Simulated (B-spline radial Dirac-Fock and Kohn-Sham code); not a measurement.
Th³⁺: L3-M23M23 lines in intermediate coupling

System: thorium as Th³⁺, [Rn] 5f1, inside a Watson sphere of charge -3 and radius 1.6 Å (a model of the Madelung potential; inside it an electron's potential energy is raised by 27.0 eV).

Calculated with a radial atomic solver, using relaxed Dirac-Fock hole states (ΔSCF) with Breit and QED corrections and a finite nucleus. The two-hole levels come from diagonalising the Coulomb interaction among the jj configurations; intensities are independent-particle Coulomb rates. Kinetic energies are from the vacuum level. Electron correlation is not included. Open outer shells are spectators and are not coupled to the holes.

| kinetic energy (eV) | J | leading jj holes (weight) | leading LS term (weight) | intensity (%) |
| --- | --- | --- | --- | --- |
| 6521.4 | 0 | M2M2 (1.00) | ³P0 (0.65) | 0.0 |
| 7316.9 | 2 | M2M3 (1.00) | ¹D2 (0.68) | 32.6 |
| 7329.0 | 1 | M2M3 (1.00) | ³P1 (1.00) | 14.3 |
| 8088.6 | 0 | M3M3 (1.00) | ¹S0 (0.65) | 12.6 |
| 8112.6 | 2 | M3M3 (1.00) | ³P2 (0.68) | 40.5 |

The strongest line, by its leading LS label ³P2, lies at 8112.6 eV. The mean weight of the leading component is 1.00 in jj and 0.73 in LS coupling, so jj labels describe these levels better.
